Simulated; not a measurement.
Q: Name a neutral molecule of C, Ge, N and H with LUMO energy (B3LYP/def2-TZVPP) between 0.15 and 0.45 eV and LUMO energy (PBE0/def2-TZVPP) between 0.45 and 0.75 eV (PBE0-D4/def2-TZVP geometry).

A: `C=C[N]([GeH3])C(C)(C)C` (0.37 eV, 0.62 eV); `CC[NH][GeH3]` (0.32 eV, 0.60 eV). Other molecules can fit too; these were computed, each in one conformer that needn't be the lowest.

B3LYP here is the variant with VWN-RPA as its local correlation; programs differ in this.

Wall-clock time of a run on species here: PBE0-D4/def2-TZVP vibrational analysis, 75 s. It ran on one NVIDIA H100 GPU, with 2 threads of AMD EPYC 7R13. Shared host and GPU; development build.
